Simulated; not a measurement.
Dissociation curve of OBe, triplet (an excited spin state: the ground state is a singlet).

Methods: ROCCSD = CCSD on ROHF/cc-pVDZ, frozen core; ROCCSD(T) = CCSD(T) on ROHF/cc-pVDZ, frozen core; UHF/cc-pVDZ; UMP2 = MP2 on UHF/cc-pVDZ, frozen core run with an electronic-structure code; UCCSD = unnamed code with CCSD on UHF/cc-pVDZ, frozen core; UCCSD(T) = unnamed code with CCSD(T) on UHF/cc-pVDZ, frozen core; ROCCSDT = CCSDT on ROHF/cc-pVDZ, frozen core run with an electronic-structure code; UCCSDT = unnamed code with CCSDT on UHF/cc-pVDZ, frozen core; UCCSDT(Q) = CCSDT(Q) on UHF/cc-pVDZ, frozen core run with an electronic-structure code; UKS-CAM-B3LYP = unnamed code with unrestricted CAM-B3LYP/cc-pVDZ; UKS-BLYP = unrestricted BLYP/cc-pVDZ run with an electronic-structure code; UKS-PBE = unrestricted PBE/cc-pVDZ; FCI = full CI/cc-pVDZ, frozen core.

All curves are set to zero at 1.48 Å and compared with full CI in the same basis at 1.48, 1.54, 1.60, 1.62, 1.68, 1.76, 1.84, 1.93, 2.03, 2.20, 2.37, 2.57, 2.86, 3.17 Å.

**Question.** Order the methods by the spread of their error (largest minus smallest) over these points.

**Answer.** UCCSDT(Q) has the smallest spread and UKS-CAM-B3LYP the largest. In order (kJ/mol): UCCSDT(Q) 0.51, UCCSDT 1.38, ROCCSDT 1.91, ROCCSD(T) 4.59, UCCSD(T) 5.21, UCCSD 14.45, ROCCSD 20.36, UMP2 59.60, UHF 61.84, UKS-BLYP 66.08, UKS-PBE 72.96, UKS-CAM-B3LYP 73.36.

Errors against full CI at some of the points (kJ/mol):

```
method         1.84 Å  2.20 Å  2.86 Å  3.17 Å
-------------  ------  ------  ------  ------
UCCSDT(Q)        -0.3    -0.4     0.0     0.0
UCCSDT            0.4     0.6    -0.6    -0.7
ROCCSDT           0.4     1.2    -0.6    -0.7
ROCCSD(T)         1.4     2.9    -1.1    -1.7
UCCSD(T)          1.4     3.5    -1.3    -1.7
UCCSD             4.4     4.7    -6.9    -8.3
ROCCSD            4.7    12.1    -6.8    -8.2
UMP2              7.5    53.0    54.2    53.8
UHF              17.6    12.5   -36.6   -38.6
UKS-BLYP         -0.2    -2.2    43.5    63.8
UKS-PBE          -0.9    -1.6    48.9    70.4
UKS-CAM-B3LYP    15.4    26.5    61.4    73.4
```

The scan ran from 1.16 to 5.49 Å; beyond the distances shown full CI changes its symmetry label. The T1 diagnostic of CCSD on the restricted reference of ROCCSD, ROCCSD(T), ROCCSDT exceeds 0.045 at 2.03 to 2.57 Å. The unrestricted determinant behind UHF, UMP2, UCCSD, UCCSD(T), UCCSDT, UCCSDT(Q) is spin-contaminated at 2.20 to 3.17 Å (<S²> up to 2.3, against 2.00 for a pure triplet).
